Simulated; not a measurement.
Compare A (`CC(C)[Si]O`) with its isomer B (`CC[SiH]1CO1`).

Gas-phase electronic energies from the program, PBE0-D4/def2-TZVP geometries. CCSD(T)/CBS is the MP2 limit (def2-TZVPP, def2-QZVPP) plus CCSD(T) − MP2 in def2-TZVPP, frozen cores. Functionals use def2-TZVPP. B3LYP here is the variant with VWN-RPA as its local correlation; programs differ in this. One conformer a species, not always the lowest.

Problem. Which isomer does CCSD(T)/CBS put lower? Give the gap. (An estimate is asked.)

Solution. The calculation gave: A, by 11.6 kcal/mol.

Problem. Give E(B) − E(A) in kcal/mol with CCSD(T)/def2-TZVPP, ωB97M-V, B3LYP, PBE0-D4, CCSD(T)/def2-SVP, MP2/def2-TZVPP, CCSD/def2-TZVPP. (Estimate.)

Solution. The program gave: CCSD(T)/def2-TZVPP 12.0, ωB97M-V 12.2, B3LYP 10.3, PBE0-D4 9.4, CCSD(T)/def2-SVP 16.0, MP2/def2-TZVPP 10.3, CCSD/def2-TZVPP 12.3. None reverses the order clearly.

Problem. Does the order hold for the free energy at 298.15 K (harmonic terms from PBE0-D4)? (An estimate is asked.)

Solution. Computed: Yes: G(B) − G(A) = +10.7 kcal/mol, for one conformer each. Modes under 60 cm⁻¹, often nearly free rotors, make the harmonic entropy too high.

Largest T1 diagnostic: 0.013.

Leaving LDA and LC-ωPBE aside and taking each functional with its dispersion term where it has one, the values, not all of them listed here, spread over 5.7 kcal/mol, from r2SCAN-D4 to ωB97M-V. LDA lies +1.9 kcal/mol from PBE without D4. From r2SCAN to r2SCAN0 (25 % exact exchange), in def2-TZVPP and without D4, E(B) − E(A) moves by +1.2 kcal/mol.

Wall times of runs on species here (13 atoms): LC-wPBE/def2-TZVPP single point (2 runs), 2.6 to 2.8 s each; CCSD(T)/def2-SVP single point (2 runs), 5 to 6.5 s each; MP2/def2-QZVPP single point (2 runs), 26 to 30 s each; CCSD(T)/def2-TZVPP single point (2 runs), 2.8 to 3.6 min each. They ran on 4 threads of Arm Neoverse V1 or Arm Neoverse V2. The hosts were shared with other jobs. The program was a development build.
